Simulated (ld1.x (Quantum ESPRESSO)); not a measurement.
# Logarithmic derivatives: Fm (Z = 100), PAW

```
Element                 : fermium (Fm)
Generator               : ld1.x (Quantum ESPRESSO) 7.5
Type                    : PAW
Functional              : LDA (PZ)
Relativity              : fully relativistic
Frozen core             : [Xe] 4f14 5d10
Valence charge          : 22
Reference configuration : 5f12 6s2 6p6 6d0 7s2 7p0
Partial waves           : 6s (bound): rcut 1.60, rcutus 1.95 bohr; 7s (bound): rcut 1.60, rcutus 1.95 bohr; 6p (bound): rcut 2.40, rcutus 3.20 bohr; 7p (bound, empty): rcut 2.40, rcutus 3.20 bohr; 6d (bound, empty): rcut 3.40, rcutus 3.55 bohr; 6d channel at 1.05 Ry: rcut 3.40, rcutus 3.55 bohr; 5f (bound): rcut 0.90, rcutus 1.10 bohr; 5f channel at 3.2 Ry: rcut 0.90, rcutus 1.10 bohr
Local potential         : all-electron potential smoothed inside 2.00 bohr (lloc = -1)
Core correction         : Bessel-smoothed model core inside 0.50 bohr
Augmentation charge     : PSQ, inside the norm-conserving radii
```

Open shells are filled in proportion to 2j + 1 (rel_dist='average').

The phase is arctan(r·u′/u) with u = r·R(r), unwrapped; energies in Ry, scanned from -6 to 5 Ry. A pole is an energy at which the radial function vanishes at the test radius. The pseudo phase is shifted by a multiple of π to meet the all-electron one at the reference energy, and phase errors are pseudo minus all-electron; the curves can meet again beyond the range given. Levels narrower than the energy grid can be missing from the lists of poles.

```csv
channel,radius (bohr),reference energy (Ry),"poles, all-electron","poles, pseudo",unbroken range about the reference energy with phases within 0.05 rad,phase error 1 Ry above the reference energy (rad)
s,3.86,-0.31,"0.43, 4.49","0.43, 4.58",below 2.1,+0.000
p3/2,3.86,-0.06,"-1.58, 1.68","-1.58, -1.39, 1.25",-1.2 to 0.2,-0.078
d3/2,3.86,-0.07,"0.27, 3.19","-0.48, 0.25, 2.56",-0.2 to 1.3,-0.002
d5/2,3.86,-0.04,"0.36, 3.35","-1.52, 0.36, 2.85",-1.3 to 1.4,-0.000
f7/2,3.86,-0.30,"-0.29, 2.23","-0.29, 2.23",the whole range,+0.000
```

The ghost test of this file was not conclusive.

Phases in the p3/2 channel:

| E (Ry) | all-electron | pseudo |
| --- | --- | --- |
| -6.00 | 1.462 | 4.604 |
| -5.48 | 1.456 | 4.598 |
| -4.96 | 1.450 | 4.592 |
| -4.44 | 1.442 | 4.585 |
| -3.92 | 1.433 | 4.576 |
| -3.40 | 1.421 | 4.565 |
| -2.88 | 1.406 | 4.551 |
| -2.36 | 1.382 | 4.530 |
| -1.84 | 1.319 | 4.481 |
| -1.32 | -1.774 | -1.881 |
| -0.80 | -1.867 | -1.882 |
| -0.28 | -2.057 | -2.061 |
| 0.24 | -3.106 | -3.158 |
| 0.76 | -4.407 | -4.488 |
| 1.28 | -4.635 | -4.721 |
| 1.80 | -4.731 | -4.866 |
| 2.32 | -4.806 | -5.142 |
| 2.84 | -4.905 | -6.724 |
| 3.36 | -5.173 | -7.542 |
| 3.88 | -6.915 | -7.698 |
| 4.40 | -7.603 | -7.764 |
| 4.92 | -7.736 | -7.803 |

The calculation behind this took 3.9 s of wall time on one thread (processor not recorded).
